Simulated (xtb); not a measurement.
CuI (SMILES [Cu][I]), singlet, at a GFN2-xTB geometry (such geometries of metal compounds can be far from the true shape).

xtb was given this input:
```
$ xtb mol.xyz --gfn 0 --gbsa chcl3 --json

# file mol.xyz
2

Cu    -0.00000000    -0.00000000    -1.55408011
I      0.00000000     0.00000000     0.85034572
```

Task: What does this run give for the HOMO-LUMO gap, total energy, partial charges in atom order?

Result: 
The HOMO-LUMO gap comes out as 3.72 eV. The total energy comes out as -8.116169 Ha and the partial charges in atom order comes out as Cu1 0.24, I2 -0.24. Though chloroform was asked for, the run reports a solvation energy of zero, so these values shouldn't be read as showing a solvent effect.
